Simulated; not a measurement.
Relaxation path of AlH5 (start shape: pentagonal planar). Calculation: frozen-core MP2/def2-TZVP, restricted as run.

```xyz
6

Al     0.0000     0.0000     0.0000
H      1.5608     0.0000     0.0000
H      0.4823     1.4844     0.0000
H     -1.2627     0.9174     0.0000
H     -1.2627    -0.9174     0.0000
H      0.4823    -1.4844     0.0000
```
Charge 0, spin multiplicity 1.

Energy above the end point at the optimiser's evaluations (trial steps that it rejected included):

```
evaluation | kcal/mol
        1 | ############################## 188.41
        6 | ########## 60.63
       11 | ## 10.63
       15 |  0.28
       20 |  0.05
       25 |  0.04
       30 |  0.03
       35 |  0.03
       39 |  0.02
       44 |  0.02
       49 |  0.03
       54 |  0.03
       58 |  0.01
       63 |  0.01
       68 |  0.01
       73 |  0.00
       78 |  0.00
       82 |  0.00
       87 |  0.00
       92 |  0.00
```

Distances along the way (Å):

| evaluation | H5–H6 | Al1–H4 | Al1–H5 | H4–H5 |
|---|---|---|---|---|
| 1 | 1.83 | 1.56 | 1.56 | 1.83 |
| 19 | 3.17 | 4.27 | 3.91 | 0.74 |
| 37 | 3.05 | 4.70 | 4.07 | 0.74 |
| 55 | 2.97 | 4.99 | 4.29 | 0.74 |
| 73 | 2.91 | 5.17 | 4.44 | 0.74 |
| 92 | 2.90 | 5.21 | 4.48 | 0.74 |

Outcome: it ends as a complex of AlH3 + H2 (closest contact H5···H6 2.9 Å), SMILES [AlH3].[H][H]; very flat minimum (lowest mode 14 cm⁻¹; its symmetry is not resolved) (Cs). Distances between the pieces and their soft modes are only loosely converged. Another start of this set ends 2.35 kcal/mol lower at this level (AlH3 + H2, closest contact Al···H 2.26 Å; Cs).
